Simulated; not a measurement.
Question: These are the eigenvalues of the occupied orbitals of an atom or ion with whole-number occupations (Ry). Calculated with a radial shooting solver on a logarithmic mesh with Libxc functionals: scalar-relativistic Kohn-Sham, r2SCAN, spin-polarised, spherical densities, finite nucleus; meta-GGA in the generalised Kohn-Sham scheme; Fermi nuclear charge, rms radius of each element as measured or else 0.836 A^(1/3) + 0.57 fm.

orbital  eigenvalue
1s up     -6861.422
1s down   -6861.413
2s up     -1242.582
2s down   -1242.581
2p up     -1060.376
2p down   -1060.373
3s up     -304.2200
3s down   -304.2166
3p up     -252.1312
3p down   -252.1271
3d up     -200.4352
3d down   -200.4314
4s up     -73.04538
4s down   -73.03614
4p up     -55.91124
4p down   -55.90143
4d up     -36.45551
4d down   -36.44420
4f up     -15.13853
5s up     -15.13139
4f down   -15.12623
5s down   -15.10821
5p up     -10.25667
5p down   -10.23737
5d up      -4.76012
5d down    -4.70169
6s up      -3.42610
6p up      -2.37434

Which element is it, and in what charge state? The configuration may be excited. Open shells, if any, are filled with parallel spins first.

Answer: Z = 84, polonium, charge +3: Po3+ in [Xe] 4f14 5d10 6s1 6p2. The list shows which subshells hold electrons but not how many an open one holds; the 1s level, -3430.7 hartree, gives Z - s = 82.8 by -(Z - s)^2/2, which with screening and relativity narrows Z to a few neighbours, and the depths of the outer levels then fix element, charge and occupations together.

Cost: the run behind this took 0.38 s of wall time on one thread (processor not recorded).
